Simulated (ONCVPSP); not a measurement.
# Pb: excitation energies, all-electron against ONCV

| Item | Value |
| --- | --- |
| Element | lead (Pb) |
| Generator | ONCVPSP 4.0.1 |
| Type | optimised norm-conserving Vanderbilt (ONCV) |
| Functional | PW91 |
| Relativity | scalar-relativistic |
| Frozen core | [Xe] 4f14 |
| Valence charge | 14 |
| Reference configuration | 5d10 6s2 6p2 |
| Partial waves | 6s: rc 1.75 bohr, ncon 5, nbas 9, qcut 3.2 1/bohr, 2 projectors, debl 2.5 Ha; 6p: rc 2.20 bohr, ncon 5, nbas 9, qcut 3.7 1/bohr, 2 projectors, debl 1.2 Ha; 5d: rc 1.30 bohr, ncon 5, nbas 9, qcut 8.7 1/bohr, 2 projectors, debl 1.7 Ha |
| Local potential | polynomial inside 0.90 bohr (lpopt 4, dvloc0 4 Ha) |
| Core correction | none |

Energies are relative to the spin-unpolarised reference configuration 5d10 6s2 6p2; without spin polarisation the order of configurations can differ from experiment. Not all tests gave a result: 1 of 4 tests not solved or not reliable.

```tsv
valence configuration	charge	ΔE all-electron (eV)	error AE − PS (meV)
5d10 6s2 6p1	+1	6.631	-3.8
5d10 6s2 6p0	+2	20.152	-12
5d10 6s1 6p0	+3	52.671	-11
```

Levels in the configuration 5d10 6s1 6p0:

| level | all-electron (eV) | pseudo (eV) |
| --- | --- | --- |
| 5d | -49.512 | -49.385 |
| 6s | -37.600 | -37.572 |

Note: ghosts flagged at negative energy: s at -121.9 eV, p at -36.4 eV; GHOST(+) flagged for s at 206.2 eV. A true bound ghost makes a file unfit for plane-wave use.

Cost: the ONCVPSP run behind this took 5.5 s of wall time on one thread (processor not recorded).
